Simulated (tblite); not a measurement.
Level: GFN2-xTB in tblite, geometry and Hessian alike; calculated harmonic values, unscaled, isolated species. This tight-binding method is rough: wavenumbers can miss measured ones by several per cent, in bad cases by 10 to 20. Modes of hydrogen on silicon can be 10 to 20 % off. One conformer each. Open shells enter through the occupations alone, without spin polarisation, and single modes of such species can be off by tens of per cent. Thermal functions are those of the rigid rotor and harmonic oscillator, without mixing of conformers.

**Question.** Order these by their ideal-gas entropy at 500 K and 1 bar, highest first (J/(mol K)).
A. `ClC(=O)/C=C(/CC)OC`
B. `O=C1[CH]CO1` [radical]
C. `C[C](F)C1C(=O)C=CC1=O` [radical]
D. `C#CC#CC[C@@H](O)[C]=C` [radical]
E. `[CH2]c1ccc(C[SiH3])s1` [radical]
F. `[CH2]c1cccc(C=O)c1` [radical]

**Answer.** D (534.3), A (529.6), E (512.6), C (501.5), F (459.5), B (338.1).

```tsv
SMILES	atoms	mass (u)	symmetry number	modes under 300 cm⁻¹	ZPE (kJ/mol)	S translation (J/(mol K))	S rotation	S vibration	S spin	S	Cp
C#CC#CC[C@@H](O)[C]=C	16	119.05	1	7	299.0	179.2	129.7	219.6	5.8	534.3	223.6
CC/C(=C/C(=O)Cl)OC	18	148.03	1	9	364.9	181.9	132.8	214.8	0.0	529.6	230.0
[CH2]c1ccc(C[SiH3])s1	17	141.02	1	5	317.2	181.3	129.5	196.1	5.8	512.6	234.2
C[C](F)C1C(=O)C=CC1=O	16	141.04	1	7	288.5	181.3	128.6	185.8	5.8	501.5	221.4
[CH2]c1cccc(C=O)c1	16	119.05	1	4	314.8	179.2	126.9	147.6	5.8	459.5	207.4
O=C1[CH]CO1	8	71.01	1	1	137.5	172.8	108.8	50.8	5.8	338.1	105.2
```

Entropies and Cp are for 500 K and 1 bar.

Cost: 6 timed runs behind this (GFN2-xTB harmonic vibrations; inputs of 8 to 18 atoms) needed 0.1 to 0.75 s of wall time each (median 0.54 s), on one thread of various Arm Neoverse and Intel Xeon processors. The hosts were shared with other jobs, which can slow a run.
